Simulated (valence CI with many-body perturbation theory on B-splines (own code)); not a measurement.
Values are calculated unless marked as measured or tabulated.
From CI to CI+MBPT in Rn²⁰⁺

Method: valence CI with perturbative core correlation (CI+MBPT): six valence electrons over a frozen Dirac-Fock core [Kr] 4d10 4f14, a basis of 9 s, 9 p, 8 d, 6 f, 3 g, 1 h functions for each j, with the one-electron correlation potential Σ1, the two-electron term Σ2, the three-electron term Σ3, Breit, model QED; selected CI, second order for the rest, scaled by the run's own slope (own B-spline code, finite nucleus).

No measured levels were compared; by estimate levels hold to about 250 cm⁻¹ or 0.2 % of their energy and the worst to 1 %, as in measured heavy ions of charge 2 to 7; those with d or f electrons hold less well. The list stops below the first excitations out of the core.

Each rung adds one term. CI alone is the Dirac-Coulomb CI over the frozen core; QED comes last and gives the full result, which names the levels. Energies are above (5s^2 5p1/2^2 5p3/2^2) J=2 on the same rung, in cm⁻¹.

Levels are named by their leading jj configuration (3d3/2^4 stands for four electrons in 3d with j = 3/2), which in mixed levels can hold well under half, so a name can repeat and another be missing.

| Level | CI alone | + Σ1 | + Σ2 | + Σ3 | + Breit | Full |
| --- | --- | --- | --- | --- | --- | --- |
| (5s^2 5p1/2^2 5p3/2^2) J=0 | 38397 | 38482 | 37228 | 37067 | 37105 | 37103 |
| (5s^2 5p1/2 5p3/2^3) J=1 | 314995 | 319572 | 323304 | 323539 | 320016 | 320263 |
| (5s^2 5p1/2 5p3/2^3) J=2 | 334898 | 339501 | 342548 | 342615 | 339057 | 339301 |
| (5s^2 5p1/2^2 5p3/2 5d3/2) J=2 | 661566 | 665305 | 667999 | 667969 | 666669 | 665904 |
| (5s^2 5p1/2^2 5p3/2 5d3/2) J=1 | 670171 | 674020 | 676481 | 676441 | 675181 | 674319 |
| (5s^2 5p3/2^4) J=0 | 666186 | 675374 | 681658 | 681815 | 674824 | 675299 |
| (5s^2 5p1/2^2 5p3/2 5d3/2) J=0 | 674107 | 677856 | 679641 | 679557 | 678409 | 677707 |
| (5s^2 5p1/2^2 5p3/2 5d3/2) J=3 | 677019 | 680806 | 683092 | 683016 | 681603 | 680902 |

Problem. How does the ionisation energy move along the ladder, and which term matters most?

Solution. CI alone 530.01, + Σ1 532.00, + Σ2 532.83, + Σ3 532.61, + Breit 532.23, + QED 532.19 eV. The largest step is Σ1, 1.99 eV. NIST lists 550 ± 30 eV (theoretical).

Cost: the calculation behind this took 8 min of wall time on one thread of Intel Xeon at 2.3 GHz. The host was shared, so the time is rough.
